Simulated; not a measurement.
`C=COC[SiH3]` at its PBE0-D4/def2-TZVP geometry, where that method's forces vanish. The species carries charge 0 and has multiplicity 1.

```csv
atom,x (Å),y (Å),z (Å)
C1,1.433,0.948,-1.623
C2,1.218,-0.315,-1.268
O3,0.377,-0.778,-0.324
C4,-0.378,0.186,0.388
Si5,-1.471,-0.712,1.638
H6,2.148,1.151,-2.408
H7,0.930,1.790,-1.168
H8,1.737,-1.141,-1.742
H9,0.290,0.892,0.901
H10,-0.995,0.775,-0.305
H11,-2.255,0.315,2.375
H12,-0.635,-1.477,2.597
H13,-2.400,-1.635,0.940
```

Q: For each bond, give half the difference of the two atoms' forces along it (eV/Å; positive pushes the atoms apart) under PBE-D4, r2SCAN-D4, B3LYP-D4, ωB97M-V in def2-TZVPP. (An estimate is asked.)

A: the program gave:
```csv
bond,length (Å),PBE-D4,r2SCAN-D4,B3LYP-D4,ωB97M-V
C1–C2,1.329,0.29,0.13,0.09,-0.06
C1–H6,1.081,0.00,-0.07,-0.09,-0.04
C1–H7,1.081,0.00,-0.09,-0.09,-0.06
C2–O3,1.347,0.23,0.18,0.20,0.27
C2–H8,1.085,-0.03,-0.12,-0.19,-0.14
O3–C4,1.416,0.29,0.32,0.27,0.20
C4–Si5,1.888,-0.05,-0.05,0.02,0.03
C4–H9,1.099,0.09,-0.05,-0.10,-0.10
C4–H10,1.099,0.09,-0.05,-0.10,-0.10
Si5–H11,1.487,0.06,-0.03,-0.07,-0.10
Si5–H12,1.485,0.07,-0.03,-0.07,-0.11
Si5–H13,1.485,0.07,-0.03,-0.07,-0.11
```

B3LYP here is the variant with VWN-RPA as its local correlation; programs differ in this.

Wall times of runs on this molecule (13 atoms): PBE-D4/def2-TZVPP single point, 2.7 s; PBE0-D4/def2-TZVPP single point, 4.8 s; B3LYP-D4/def2-TZVPP single point, 6 s; B97M-V/def2-TZVPP single point, 9.5 s; PBE0-D4/def2-TZVP relaxation, 19 s; PBE0-D4/def2-TZVP vibrational analysis, 2.9 min. They ran on 4 threads of Arm Neoverse V2. The hosts were shared, so the times are rough. The program was a development build.
